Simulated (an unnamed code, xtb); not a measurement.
One start, two levels: Al(Me)Cl (intended: SMILES [CH3][Al][Cl]), torsions set: Cl6-Al1-C2-H3 = -60 deg.

```xyz
6

Al     0.8568     1.0891     0.0215
C     -0.6741    -0.2253    -0.1297
H     -0.4659    -1.0191    -0.8549
H     -1.5953     0.2662    -0.4560
H     -0.8832    -0.7074     0.8289
Cl     2.7617     0.5963     0.5904
```
Charge 0, spin multiplicity 2.

With GFN2-xTB as run in xtb 6.7.1 the first stationary point (minimum) lies 0.01 kcal/mol below the start; the intended bonds are there; point group Cs.

Question: What does PBE0/def2-TZVP, unrestricted (unnamed code) give from the same start?

Answer: The same connectivity: the first stationary point (minimum) lies 2.20 kcal/mol below the start; the intended bonds are there; point group Cs.
Bond lengths (Å): Al1–C2 1.964, Al1–Cl6 2.123, C2–H3 1.095, C2–H4 1.091, C2–H5 1.095; angles (°): C2–Al1–Cl6 116.3, Al1–C2–H3 109.0, Al1–C2–H4 112.9, Al1–C2–H5 109.0, H3–C2–H4 109.0, H3–C2–H5 107.9, H4–C2–H5 109.0. GFN2-xTB: This xTB method has no spin polarisation; the multiplicity only sets the occupations.
PBE0: <S²> = 0.75. Bonds are judged by distance (1.2 times the sum of covalent radii, 1.32 for bridging hydrogen, 1.5 where pieces are held stiffly; atoms across a flat four-ring of two O, N, S or halogen bridges, and doubly bridged s-block atoms, are not joined).
